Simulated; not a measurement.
Program: an electronic-structure code. Geometries: PBE0-D4/def2-TZVP. ΔE: electronic, gas phase. CCSD(T)/CBS is the MP2 limit (def2-TZVPP, def2-QZVPP) plus CCSD(T) − MP2 in def2-TZVPP, frozen cores. Functionals use def2-TZVPP. For V outer-core shells are correlated without core-valence functions, which leaves a few kJ/mol of doubt a bond. Scalar relativity is left out up to krypton. Each species was taken in one conformer, which may not be the lowest.

Reaction (redistribution): `F[SiH](F)Cl` + `[CH3][V](=[NH])([F])[Cl]` → `C[SiH](F)F` + `[NH]=[V]([F])([Cl])[Cl]`

`F[SiH](F)Cl`:

```xyz
5

F    -1.006    1.213   -0.218
Si    0.040    0.041   -0.080
F    -0.378   -1.094   -1.091
Cl   -0.037   -0.691    1.799
H     1.381    0.531   -0.410
```

`[CH3][V](=[NH])([F])[Cl]`:

Cartesian coordinates in Å:
```
C 0.651 0.511 -0.947
V -0.708 -0.083 0.386
N 0.101 -1.192 1.201
F -2.020 -0.777 -0.506
Cl -1.155 1.610 1.643
H 1.529 0.902 -0.432
H 0.162 1.291 -1.539
H 0.929 -0.339 -1.573
H 0.512 -1.923 1.767
```

`C[SiH](F)F`:

Z-matrix (Å, degrees):
```
C
Si 1 1.840
H 1 1.092 2 110.7
H 1 1.093 2 110.6 3 -120.1
H 1 1.093 2 110.6 3 120.1
F 2 1.591 1 109.8 3 58.6
F 2 1.591 1 109.8 3 -58.5
H 2 1.477 1 114.8 3 -179.9
```

`[NH]=[V]([F])([Cl])[Cl]`:

```xyz
6

N    -0.032    1.160   -0.286
V     0.056   -0.398    0.011
F     0.865   -1.160   -1.303
Cl    1.148   -0.636    1.838
Cl   -1.949   -1.120    0.213
H    -0.088    2.154   -0.474
```

| level | ΔE (kJ/mol) |
| --- | --- |
| revPBE | -55.7 |
| r2SCAN | -53.3 |
| CCSD/def2-SVP | -37.1 |
| MP2/def2-QZVPP | -71.8 |

(1) What does CCSD(T)/CBS give? (Best estimate.)

(2) What do rigid-rotor, harmonic-oscillator terms from PBE0-D4/def2-TZVP frequencies (298.15 K, 1 bar) make of the CCSD(T)/CBS value? (Best estimate.)

Largest T1 diagnostic among the species: 0.031, so the coupled-cluster value is less sure than usual.

## Answers

(1) The program gave: -38.1 kJ/mol. The listed levels differ from it by -17.6, -15.2, 1.0, -33.7 kJ/mol.

(2) The program gave: ΔZPE = +2.2 kJ/mol, ΔH = -36.0 kJ/mol, ΔS = -2 J/(mol·K), ΔG = -35.6 kJ/mol.

In def2-TZVPP, CCSD(T) changes the Hartree–Fock value by −18.0 kJ/mol (the triples alone add −9.7 kJ/mol) and MP2 changes it by −50.5 kJ/mol. At CCSD(T), def2-SVP lies −10.2 kJ/mol from the extrapolated value and def2-TZVPP −3.2 kJ/mol. From r2SCAN to r2SCAN0 (25 % exact exchange), in def2-TZVPP and without D4, ΔE moves by +9.0 kJ/mol.

CCSD(T)/CBS has its own doubt, a few kJ/mol and more with outer-core shells, so smaller differences from it don't rank the levels.

Wall times of runs on species here (5 to 9 atoms): PBE0-D4/def2-TZVPP single point (4 runs), 1.9 to 4.5 s each on 2 to 4 threads; CCSD(T)/def2-SVP single point (4 runs), 1.6 to 40 s each on 2 to 4 threads; MP2/def2-QZVPP single point (4 runs), 13 to 43 s each on 2 to 4 threads; PBE0-D4/def2-TZVP relaxation (4 runs), 12 to 38 s each on 2 to 4 threads; CCSD(T)/def2-TZVPP single point (4 runs), 13 s to 6 min each on 2 to 4 threads, plus one NVIDIA H100 GPU for one of the runs; PBE0-D4/def2-TZVP vibrational analysis (4 runs), 52 s to 2.7 min each on 2 to 4 threads. They ran on various AMD EPYC, Arm Neoverse and Intel Xeon processors (where recorded). Some hosts and some GPUs were shared, and the program was a development build.
